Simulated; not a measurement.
Reaction (formal exchange of groups at the Si–O bond): `[OH][Cd][O][SiH3]` + `OC[TeH]` → `OC([SiH3])[TeH]` + `[OH][Cd][OH]`

Computed with an electronic-structure code on PBE0-D4/def2-TZVP structures; ΔE is electronic, products minus reactants. CCSD(T)/CBS adds triple-zeta CCSD(T) − MP2 to the extrapolated MP2 energy (def2 sets, frozen cores). Functionals use def2-TZVPP. Elements past krypton have def2 core potentials. For Cd, Te outer-core shells are correlated without core-valence functions, which leaves a few kJ/mol of doubt a bond. One conformer a species, not always the lowest.

CCSD(T)/CBS gives +1.19 eV.

Problem. Another level gave +1.25 eV. Which?
A. SCS-MP2/def2-TZVPP
B. PBE/def2-TZVPP
C. PBE0-D4/def2-TZVPP
D. ωB97X-V/def2-TZVPP

Solution. D. ωB97X-V 1.25, PBE0-D4 1.15, PBE 1.08, SCS-MP2/def2-TZVPP 1.32 eV.

Largest T1 diagnostic among the species: 0.017.

In def2-TZVPP, CCSD(T) changes the Hartree–Fock value by −0.34 eV (the triples alone add −0.05 eV) and MP2 changes it by −0.35 eV. From PBE to PBE0 (25 % exact exchange), in def2-TZVPP and without D4, ΔE moves by +0.10 eV. The D4 term adds −0.07 eV with B3LYP and −0.04 eV with PBE0; it sums over pairs of atoms, weighted by their polarisabilities, and B3LYP, whose exchange is more repulsive, gets the larger term.

B3LYP here is the variant with VWN-RPA as its local correlation; programs differ in this.

CCSD(T)/CBS has its own doubt, a few kJ/mol and more with outer-core shells, so smaller differences from it don't rank the levels.

Wall times of runs on species here (5 to 10 atoms): PBE0-D4/def2-TZVPP single point (4 runs), 0.5 to 2.9 s each; wB97X-V/def2-TZVPP single point (4 runs), 1.2 to 8 s each; PBE0-D4/def2-TZVP relaxation (4 runs), 12 to 83 s each; PBE0-D4/def2-TZVP vibrational analysis (3 runs), 11 to 90 s each; CCSD(T)/def2-TZVPP single point (4 runs), 11 s to 3.5 min each. They ran on 2 to 4 threads of AMD EPYC 9R45 or Arm Neoverse V1. The hosts were shared, and the program was a development build.
